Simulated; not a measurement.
Harmonic frequencies (cm⁻¹) at PBE0-D4/def2-TZVP from the program: 69, 103, 215, 252, 296, 412, 470, 491, 576, 667, 738, 747, 957, 1029, 1150, 1183, 1218, 1364, 1430, 1969, 1978, 3063, 3116, 3132.

Each molecule was computed in one conformer, which needn't be the lowest.

Question: Which molecule is it?
A. `BC(O)O`
B. `FC(I)[CH2][GaH2]`
C. `O[SiH]([AlH2])S`
D. `FC[SiH2][ZnH]`

Answer: B.

Wall times of runs on species here: PBE0-D4/def2-TZVP vibrational analysis (4 runs), 63 s to 2.3 min each. They ran on 2 to 4 threads of various AMD EPYC and Arm Neoverse processors, plus one NVIDIA H100 GPU for one of the runs. Shared hosts and GPUs; development build.
